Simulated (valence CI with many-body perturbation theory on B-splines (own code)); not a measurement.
Questions on Rn³⁷⁺

Calculated by relativistic CI+MBPT: three valence electrons over a frozen Dirac-Fock core [Kr] 4d10, radial functions for each j: 7 s, 7 p, 7 d, 7 f, 4 g, 2 h, with the one-electron correlation potential Σ1 (screened to all orders), the two-electron term Σ2, the three-electron term Σ3, Breit, model QED; selected single and double excitations, second order for the rest, scaled by the run's own slope (own B-spline code, finite nucleus).

No measured spectrum was set against this ion. As an estimate, large intervals hold to a few tenths of a per cent, small ones and those within an open d or f shell to about a per cent. Excitations out of the core, of the other parity, are not computed and may begin above about 216 eV (a cautious bound); beyond it only levels of the ground parity were kept, without lifetimes.

Levels are named by their leading jj configuration (3d3/2^4 stands for four electrons in 3d with j = 3/2), which in mixed levels can hold well under half, so a name can repeat and another be missing.

Rates and lifetimes use the calculated energies. Strong lines usually hold to 10 to 20 %, long lifetimes can be off by a factor of two.

(1) What is the ground level?

(2) How well does LS coupling describe the low levels?

(3) What is the ionisation energy?

Answers

(1) (4f5/2^3) J=9/2, composition 69 % 4f3 4I° + 26 % 4f3 2H° + 4 % 4f3 2G°, g = 0.790.

(2) Among the lowest 20 levels the leading LS term, summed over configurations, holds 51 % on average. For single configurations the figures are 51 % in LS and 86 % in jj coupling. Terms mix most in the J = 9/2 level at 0.855 Ry, where the leading one holds 35 %.

(3) 1577.2 eV; NIST lists 1590 ± 70 eV (theoretical).

The run behind this took 70 s of wall time on one thread of Intel Xeon at 2.3 GHz. The host was shared, so the time is rough.
